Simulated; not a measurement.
Species: Md3+. Configuration: [Rn] 5f11 6d1 (not the ground configuration). Method: scalar-relativistic Kohn-Sham, BLYP, spin-polarised, spherical densities, finite nucleus; open shells are filled with parallel spins first (spin-orbit coupling, left out, can overturn this in heavy ions); Fermi nuclear charge, rms radius 5.89 fm (estimated from 0.836 A^(1/3) + 0.57 fm); computed with a radial shooting solver on a logarithmic mesh with Libxc functionals.

Normalised radial functions P(r) = r R(r), r in bohr:

r         6s down    5f up
0.002665   0.1457   0.0000
0.003103   0.1509   0.0000
0.003612   0.1542   0.0000
0.004205   0.1548   0.0000
0.004895   0.1520   0.0000
0.005699   0.1448   0.0000
0.006634   0.1324   0.0001
0.007723   0.1138   0.0001
0.008991   0.0883   0.0002
0.01047    0.0555   0.0003
0.01219    0.0155   0.0005
0.01419   -0.0307   0.0009
0.01651   -0.0809   0.0015
0.01938   -0.1342   0.0027
0.02256   -0.1796   0.0044
0.02627   -0.2131   0.0073
0.03058   -0.2265   0.0120
0.0356    -0.2121   0.0194
0.04144   -0.1644   0.0307
0.04824   -0.0822   0.0478
0.05616    0.0275   0.0728
0.06538    0.1483   0.1083
0.07612    0.2541   0.1564
0.08861    0.3128   0.2187
0.1032     0.2951   0.2947
0.1201     0.1867   0.3801
0.1398     0.0012   0.4664
0.1628    -0.2138   0.5390
0.1895    -0.3842   0.5789
0.2223    -0.4309   0.5626
0.2589    -0.3031   0.4730
0.3013    -0.0277   0.3031
0.3508     0.3042   0.0599
0.4084     0.5585  -0.2323
0.4754     0.6133  -0.5347
0.5535     0.4170  -0.8016
0.6444     0.0173  -0.9917
0.7501    -0.4571  -1.0813
0.8733    -0.8575  -1.0701
1.017     -1.0789  -0.9773
1.184     -1.0931  -0.8320
1.378     -0.9418  -0.6642
1.604     -0.7040  -0.4984
1.867     -0.4591  -0.3511
2.174     -0.2604  -0.2313
2.551     -0.1220  -0.1372
2.97      -0.0501  -0.0763
3.457     -0.0171  -0.0382
4.025     -0.0047  -0.0168
4.686     -0.0010  -0.0063
5.455     -0.0002  -0.0020
6.35      0.0000  -0.0005
7.393     0.0000  -0.0001

6s down: eigenvalue -94.627 eV, 5 radial nodes at r = 0.0129, 0.0542, 0.140, 0.305, 0.648 bohr, <r> = 1.21 bohr, 90 % of the charge inside 1.71 bohr. 5f up: eigenvalue -41.490 eV, 1 radial node at r = 0.362 bohr, <r> = 1.00 bohr, 90 % of the charge inside 1.57 bohr.

Run time: the calculation behind this needed 0.28 s (wall time) on one thread (processor not recorded).
